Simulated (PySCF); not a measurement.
Geometry:
| atom | x (Å) | y (Å) | z (Å) |
| --- | --- | --- | --- |
| Pt1 | -0.082 | 0.126 | -0.319 |
| C2 | -0.891 | 0.333 | 1.942 |
| C3 | 0.258 | 1.141 | 1.751 |
| C4 | 1.334 | 0.260 | 1.431 |
| C5 | 0.871 | -1.102 | 1.615 |
| C6 | -0.486 | -1.052 | 1.926 |
| H7 | -1.889 | 0.698 | 2.182 |
| H8 | 0.304 | 2.228 | 1.784 |
| H9 | 2.369 | 0.557 | 1.259 |
| H10 | 1.476 | -1.998 | 1.484 |
| H11 | -1.148 | -1.906 | 2.068 |
| C12 | 1.293 | 0.041 | -1.852 |
| H13 | 1.137 | 0.840 | -2.594 |
| H14 | 1.258 | -0.931 | -2.372 |
| H15 | 2.299 | 0.167 | -1.425 |
| P16 | -1.669 | 0.143 | -1.834 |
| H17 | -2.658 | 1.167 | -1.816 |
| H18 | -2.558 | -0.964 | -1.951 |
| H19 | -1.281 | 0.245 | -3.196 |

Geometry: PBE0-D3(BJ)/def2-SVP; GIAO shifts from PySCF 2.14.0 with density-fitted response routines, gas phase, scalar relativity only through the core potential, averaged over equivalent atoms.

At B3LYP/pcSseg-1 (def2-TZVP on Pt) (221 basis functions, 2.3 min wall time on 1 thread of an Intel Xeon, shared host):
| atoms | δ (ppm) |
| --- | --- |
| C2/C3/C4/C5/C6 | 99.3 |
| C12 | -4.7 |
| H7/H8/H9/H10/H11 | 5.52 |
| H17/H18/H19 | 4.53 |
| H13/H14/H15 | 0.47 |
| P16 | -121.8 |

References, each an isolated molecule treated in the same way: 13C (σref 179.24), 1H (σref 31.38) against TMS; H3PO4 for 31P (σref 297.42).

**Question.** Estimate the result of repeating the calculation with PBE0/pcSseg-1 (def2-TZVP on Pt).

**Answer.** 
| atoms | δ at PBE0/pcSseg-1 (def2-TZVP on Pt) | change |
| --- | --- | --- |
| C2/C3/C4/C5/C6 | 98.9 | -0.4 |
| C12 | -5.8 | -1.1 |
| H7/H8/H9/H10/H11 | 5.61 | +0.09 |
| H17/H18/H19 | 4.52 | -0.01 |
| H13/H14/H15 | 0.38 | -0.09 |
| P16 | -131.4 | -9.6 |

δ = σ(ref) − σ, references computed at the same level: 13C (σ = 184.41 ppm) and 1H (σ = 31.27 ppm) vs TMS; 31P (σ = 310.13 ppm) against H3PO4.

The largest change is at P16 (phosphorus bonded to Pt, 3 H). Cost: 221 basis functions, 3.2 min wall time on 1 thread of an Intel Xeon, shared host.

Pt is described by an effective core potential, so it has no shielding of its own here; spin–orbit effects on the atoms bonded to it, which can be large, are absent, and the values of these neighbours are rough. The averaged C atoms aren't alike in the static structure (σ from 66 to 89 ppm); the average presumes fast exchange among these sites. Experimental scales use liquid or dissolved standards, which lie at an offset from isolated H3PO4.
